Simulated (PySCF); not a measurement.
Species: CH9NSi3.
Numbering: `[SiH3:1][Si@H:2]1[CH2:3][NH:4][SiH2:5]1` (hydrogens: H6, H7, H8 on Si1; H9 on Si2; H10, H11 on C3; H12 on N4; H13, H14 on Si5)

Computed by this run: PBE0-D3(BJ)/def2-SVP geometry optimisation, gas phase in PySCF; density fitting, grid level 1; the optimiser is geomeTRIC in internal coordinates, started from a GFN2-xTB structure with every atom displaced at random (about 0.01 Å).

Step 3: E = -26284.0766 eV
```
atom  x, y, z in Å  |  force x, y, z in eV/Å
Si1     2.3112    0.6882    0.7661   -0.002   0.017  -0.028
Si2     0.5150   -0.3220   -0.3464    0.018  -0.003   0.036
C3     -0.7208   -1.2487    0.8229    0.025   0.000   0.008
N4     -1.8827   -0.4010    0.5816   -0.035   0.021  -0.017
Si5    -1.4967    0.8371   -0.5827   -0.015   0.014   0.001
H6      2.8896   -0.2529    1.7744    0.019  -0.025   0.015
H7      3.3905    1.0643   -0.1995   -0.013   0.022   0.003
H8      1.8555    1.9193    1.4831   -0.006  -0.009   0.002
H9      0.9946   -1.1529   -1.4936    0.020  -0.023  -0.010
H10    -0.8645   -2.3008    0.5127   -0.004  -0.021   0.009
H11    -0.3919   -1.2573    1.8803   -0.005  -0.007  -0.022
H12    -2.7543   -0.6242    1.0494    0.006   0.016   0.005
H13    -2.2445    0.7873   -1.8832   -0.007  -0.002   0.005
H14    -1.6058    2.2512   -0.0921    0.000   0.000  -0.007
```

Step 4: E = -26284.0783 eV
```
atom  x, y, z in Å  |  force x, y, z in eV/Å
Si1     2.3027    0.6871    0.7673    0.010   0.007  -0.028
Si2     0.5181   -0.3398   -0.3477    0.001   0.027   0.020
C3     -0.7259   -1.2528    0.8235    0.059  -0.031  -0.001
N4     -1.8794   -0.3953    0.5830   -0.043   0.044  -0.024
Si5    -1.4844    0.8357   -0.5871   -0.020  -0.003   0.023
H6      2.9143   -0.2476    1.7623    0.010  -0.027   0.010
H7      3.3651    1.0964   -0.2039   -0.015   0.027   0.006
H8      1.8222    1.8992    1.5002   -0.003  -0.005   0.001
H9      1.0002   -1.1639   -1.4987    0.019  -0.039   0.006
H10    -0.8787   -2.3051    0.5170   -0.008  -0.013   0.011
H11    -0.3918   -1.2616    1.8793   -0.013  -0.007  -0.015
H12    -2.7502   -0.6048    1.0589    0.009   0.015   0.002
H13    -2.2423    0.7880   -1.8815   -0.002   0.003  -0.001
H14    -1.5746    2.2522   -0.0995   -0.006   0.002  -0.010
```

Step 5: E = -26284.0811 eV
```
atom  x, y, z in Å  |  force x, y, z in eV/Å
Si1     2.2879    0.6846    0.7685    0.020  -0.009  -0.008
Si2     0.5247   -0.3734   -0.3489   -0.029   0.060  -0.027
C3     -0.7354   -1.2608    0.8247    0.081  -0.054  -0.003
N4     -1.8719   -0.3814    0.5855   -0.030   0.052  -0.023
Si5    -1.4609    0.8330   -0.5973   -0.010  -0.025   0.040
H6      2.9690   -0.2430    1.7263   -0.004  -0.018  -0.010
H7      3.3070    1.1753   -0.2110   -0.013   0.026   0.006
H8      1.7581    1.8487    1.5439    0.003  -0.001   0.005
H9      1.0144   -1.1939   -1.5000    0.013  -0.052   0.034
H10    -0.9094   -2.3127    0.5264   -0.010   0.007   0.002
H11    -0.3943   -1.2709    1.8779   -0.020  -0.004   0.001
H12    -2.7397   -0.5614    1.0784    0.003   0.008   0.002
H13    -2.2373    0.7885   -1.8807    0.009   0.008  -0.010
H14    -1.5169    2.2551   -0.1207   -0.012   0.002  -0.009
```

Step 6: E = -26284.0841 eV
```
atom  x, y, z in Å  |  force x, y, z in eV/Å
Si1     2.2747    0.6807    0.7700    0.018  -0.016   0.015
Si2     0.5310   -0.4046   -0.3492   -0.048   0.070  -0.075
C3     -0.7444   -1.2657    0.8269    0.066  -0.050   0.008
N4     -1.8637   -0.3634    0.5880   -0.007   0.040  -0.009
Si5    -1.4387    0.8291   -0.6116    0.004  -0.031   0.038
H6      3.0358   -0.2453    1.6690   -0.015  -0.006  -0.027
H7      3.2332    1.2742   -0.2135   -0.007   0.017   0.003
H8      1.6988    1.7780    1.6077    0.009   0.000   0.012
H9      1.0314   -1.2327   -1.4913    0.001  -0.051   0.051
H10    -0.9420   -2.3161    0.5373   -0.004   0.020  -0.010
H11    -0.3998   -1.2772    1.8786   -0.021  -0.001   0.016
H12    -2.7266   -0.5112    1.0996   -0.001  -0.001   0.000
H13    -2.2299    0.7838   -1.8857    0.019   0.006  -0.017
H14    -1.4646    2.2580   -0.1528   -0.015   0.002  -0.005
```

Q: Estimate the geometry and energy of step 7. (The exact step hangs on the optimiser's Hessian estimate; all steps are aligned on step 6, rigid shifts and turns removed.)

A: E = -26284.0883 eV, largest force 0.133 eV/Å
```
atom  x, y, z in Å  |  force x, y, z in eV/Å
Si1     2.2607    0.6740    0.7727    0.006  -0.013   0.035
Si2     0.5373   -0.4379   -0.3490   -0.052   0.053  -0.111
C3     -0.7547   -1.2649    0.8327    0.019  -0.021   0.024
N4     -1.8527   -0.3349    0.5913    0.027   0.008   0.021
Si5    -1.4143    0.8222   -0.6362    0.022  -0.021   0.017
H6      3.1360   -0.2543    1.5596   -0.025   0.009  -0.033
H7      3.1147    1.4223   -0.2011    0.004   0.005  -0.001
H8      1.6419    1.6541    1.7185    0.015   0.000   0.016
H9      1.0540   -1.2911   -1.4661   -0.015  -0.032   0.054
H10    -0.9820   -2.3122    0.5532    0.008   0.026  -0.025
H11    -0.4104   -1.2778    1.8840   -0.014   0.004   0.025
H12    -2.7071   -0.4401    1.1268   -0.009  -0.014  -0.004
H13    -2.2169    0.7666   -1.9029    0.027  -0.002  -0.020
H14    -1.4113    2.2616   -0.2103   -0.014  -0.001   0.003
```

The energy changes by -0.0043 eV. The first-order estimate −F·Δx gives -0.0070 eV and the mean of the old and new forces, exact on a quadratic surface, -0.0046 eV. The step makes an angle of 83° with the force vector and moves no atom by more than 0.190 Å.

Run on one thread, Arm Neoverse V1 (aarch64) (shared host).
